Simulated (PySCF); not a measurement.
Job file and geometry (Å, from GFN2-xTB) of an NMR shielding run on `CC#CC[C@H](F)[SiH2]SCC`, C7H13FSSi, GIAO PBE0/pcSseg-1 NMR shielding, non-relativistic, gas phase (PySCF); density fitting, a coarse starting grid and PySCF grid level 2 are the driver's defaults:

```
$ OMP_NUM_THREADS=1 python probes_run.py task.json out

{"job": {"kind": "nmr", "xc": "PBE0", "basis": "pcSseg-1"}, "charge": 0, "multiplicity": 1}
C     -2.914999     1.218862    -1.349496
C     -2.553589     0.150517    -0.444623
C     -2.253449    -0.735027     0.305492
C     -1.852744    -1.816910     1.182912
C     -0.423753    -2.251871     0.861135
F     -0.044592    -3.222348     1.783827
Si     0.846460    -0.824134     0.961526
S      1.093167    -0.052750    -1.013878
C      1.910478     1.545646    -0.652643
C      3.332710     1.377793    -0.159646
H     -2.742959     2.186294    -0.878021
H     -2.307685     1.151652    -2.251787
H     -3.967503     1.140524    -1.621195
H     -2.537151    -2.663612     1.067943
H     -1.893588    -1.485447     2.225172
H     -0.395501    -2.750063    -0.114725
H      0.353643     0.254422     1.815825
H      2.099210    -1.372862     1.476973
H      1.890374     2.086165    -1.597540
H      1.294426     2.072026     0.074578
H      3.800506     2.353671    -0.043126
H      3.349973     0.867310     0.800614
H      3.911814     0.797125    -0.873361
```

**Question.** Write the output of this run.

**Answer.** 
```
coarse grid: 20000 points
cycle   1  E = -1061.1439165056  dE =  1.023e+00  |g| = 5.849e-01  |ddm| = 4.701e+00
cycle   2  E = -1061.1271047990  dE =  1.681e-02  |g| = 7.069e-01  |ddm| = 1.489e+00
cycle   3  E = -1061.2162666490  dE = -8.916e-02  |g| = 1.133e-01  |ddm| = 8.280e-01
cycle   4  E = -1061.2181796297  dE = -1.913e-03  |g| = 5.538e-02  |ddm| = 1.543e-01
cycle   5  E = -1061.2187912954  dE = -6.117e-04  |g| = 2.314e-02  |ddm| = 5.670e-02
cycle   6  E = -1061.2189146473  dE = -1.234e-04  |g| = 4.216e-03  |ddm| = 2.119e-02
cycle   7  E = -1061.2189187154  dE = -4.068e-06  |g| = 8.025e-04  |ddm| = 5.243e-03
final grid: 183568 points
cycle   8  E = -1061.2879813437  dE = -4.656e-05  |g| = 1.000e-02  |ddm| = 4.981e-02
cycle   9  E = -1061.2879690392  dE =  1.230e-05  |g| = 1.268e-02  |ddm| = 2.159e-02
cycle  10  E = -1061.2880050104  dE = -3.597e-05  |g| = 1.251e-03  |ddm| = 1.219e-02
cycle  11  E = -1061.2880052827  dE = -2.723e-07  |g| = 2.724e-04  |ddm| = 1.466e-03
cycle  12  E = -1061.2880052891  dE = -6.308e-09  |g| = 1.861e-04  |ddm| = 3.234e-04
cycle  13  E = -1061.2880052973  dE = -8.219e-09  |g| = 4.205e-05  |ddm| = 1.722e-04
cycle  14  E = -1061.2880052977  dE = -3.972e-10  |g| = 1.207e-05  |ddm| = 5.156e-05
converged SCF energy = -1061.2880052977

GIAO shielding tensors (ppm)
atom      isotropic    diamagn.    paramagn.     s11        s22        s33       span
  0 C      181.965     254.685     -72.719    173.466    175.702    196.728     23.262
  1 C       97.066     268.838    -171.773      8.149     18.255    264.793    256.644
  2 C      108.269     267.652    -159.384     25.064     28.447    271.296    246.231
  3 C      159.410     252.118     -92.709    140.478    163.822    173.928     33.450
  4 C       98.579     252.927    -154.347     56.917     75.002    163.819    106.901
  5 F      403.527     473.193     -69.666    355.319    396.541    458.720    103.401
  6 Si     364.530     882.472    -517.942    329.121    357.798    406.670     77.549
  7 S      646.524    1063.863    -417.339    492.378    576.763    870.432    378.054
  8 C      155.970     254.123     -98.153    138.694    155.163    174.054     35.360
  9 C      166.061     247.986     -81.925    148.187    164.358    185.638     37.451
 10 H       29.832      32.116      -2.285     25.045     28.172     36.279     11.234
 11 H       29.644      33.752      -4.108     24.367     29.215     35.350     10.983
 12 H       29.779      24.905       4.874     24.267     27.479     37.593     13.326
 13 H       28.548      27.706       0.842     23.586     27.183     34.875     11.289
 14 H       28.929      30.383      -1.454     25.557     27.480     33.749      8.192
 15 H       26.828      32.853      -6.025     24.659     26.914     28.911      4.252
 16 H       27.044      32.843      -5.800     24.470     26.069     30.592      6.122
 17 H       26.589      30.825      -4.236     21.986     26.189     31.592      9.606
 18 H       29.104      33.306      -4.202     22.649     28.088     36.575     13.926
 19 H       29.146      35.246      -6.100     23.135     29.499     34.804     11.669
 20 H       30.341      27.202       3.139     25.328     27.025     38.672     13.344
 21 H       30.383      30.248       0.135     25.187     31.065     34.896      9.709
 22 H       30.388      29.338       1.051     26.291     28.665     36.209      9.918
```

**Question.** Turn these shieldings into chemical shifts. Chemical shifts δ = σref − σ; ¹³C (186.93 ppm), ²⁹Si (349.16 ppm), ¹H (31.72 ppm) against TMS; ¹⁹F (170.95 ppm) vs CFCl3; CS2 for ³³S (503.73 ppm), all at this level.

**Answer.** Averaging equivalent atoms: C 1: 89.9; C 4: 88.3; C 2: 78.7; C 8: 31.0; C 3: 27.5; C 9: 20.9; C 0: 5.0; F 5: -232.6; Si 6: -15.4; S 7: -143; H 17: 5.13; H 15: 4.89; H 16: 4.67; H 13: 3.17; H 14: 2.79; H 18: 2.61; H 19: 2.57; H 10/11/12: 1.97; H 20/21/22: 1.35 ppm. Unscaled 19F shifts against computed CFCl3 carry errors that often reach 10 to 50 ppm.

Size and cost of the density-fitted run: 249 basis functions, 70 s wall time on 1 thread of an Intel Xeon 6975P-C, shared host; peak memory 1.1 GiB.
